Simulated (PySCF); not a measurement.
Species: SnCl(OMe)3, C₃H₉ClO₃Sn.
Bonds: Sn1–Cl2, Sn1–O3, Sn1–O8, Sn1–O13, O3–C4, O8–C9, O13–C14. Hydrogens: H5, H6, H7 on C4; H10, H11, H12 on C9; H15, H16, H17 on C14.

The closed-shell ground state was solved at several levels (PySCF, density fitting, gas phase). Geometry: PBE0-D3(BJ)/def2-SVP, one conformer, isolated molecule. Atoms past krypton carry effective core potentials; spin–orbit coupling is left out.

```csv
level,basis functions,total energy (Eh),HOMO (eV),LUMO (eV),gap (eV),dipole (D)
KT2/pcSseg-1 (def2-TZVP on Sn),221,-1029.8470,-6.76,-3.20,3.56,0.28
PBE0/pcSseg-1 (def2-TZVP on Sn),221,-1019.3808,-8.23,-2.13,6.10,0.46
```

Task: Estimate the row for PBE0/def2-SVPD, a basis of 260 functions; the other rows only guide the guess.

Result: Total energy -1019.0406 Eh, HOMO -8.32 eV, LUMO -2.23 eV, gap 6.09 eV, dipole 0.41 D.

Task: How far do the dipole and the HOMO energy spread over the levels?

Result: The dipole runs from 0.28 to 0.46 D (mean 0.38 D) and the HOMO from -8.32 to -6.76 eV.

Wall time of the runs with 17 atoms in the input: PBE0/pcSseg-1 Sn:def2-TZVP NMR shielding, 2.1 min; KT2/pcSseg-1 Sn:def2-TZVP NMR shielding, 2.4 min; TDDFT PBE0/def2-SVPD, 2.9 min. They ran on one thread of AMD EPYC. The times give a sense of scale, and aren't a controlled comparison. The hosts were shared, so the times are rough.
